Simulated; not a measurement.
Reactions of AlBClH6NSi (`[SiH3][NH][AlH][BH]Cl`).

Program: an electronic-structure code. Geometries: PBE0-D4/def2-TZVP. ΔE: electronic, gas phase. CBS: MP2 limit from def2 TZ/QZ plus the TZ coupled-cluster correction, frozen cores. This one scheme is used for every species. For Se outer-core shells are correlated without core-valence functions, which leaves a few kJ/mol of doubt a bond. Scalar relativity is left out up to krypton. One conformer a species, not always the lowest.

(1) Order these by ΔE at CCSD(T)/CBS, lowest first. (Best estimate.)
A. `[SiH3][NH][AlH][BH]Cl` + silanol → `[SiH3]OBCl` + `[AlH2][NH][SiH3]`
B. `[SiH3][NH][AlH][BH]Cl` + HCl → `[SiH3][NH][AlH][Cl]` + `BCl`
C. `[SiH3][NH][AlH][BH]Cl` + `C[SeH]` → `C[Se]BCl` + `[AlH2][NH][SiH3]`
D. `[SiH3][NH][AlH][BH]Cl` + `N=C=O` → `O=C=NBCl` + `[AlH2][NH][SiH3]`

Largest T1 diagnostic: 0.018, for `N=C=O`.

## Answers

(1) B (-194.5 kJ/mol), A (-170.9 kJ/mol), D (-133.3 kJ/mol), C (-111.7 kJ/mol).

Wall-clock times of runs on species here: PBE0-D4/def2-TZVP vibrational analysis (11 runs), 1.5 s to 3.2 min each. They ran on 2 to 4 threads of Arm Neoverse V1 or Arm Neoverse V2 (where recorded). Some shared hosts; development build.
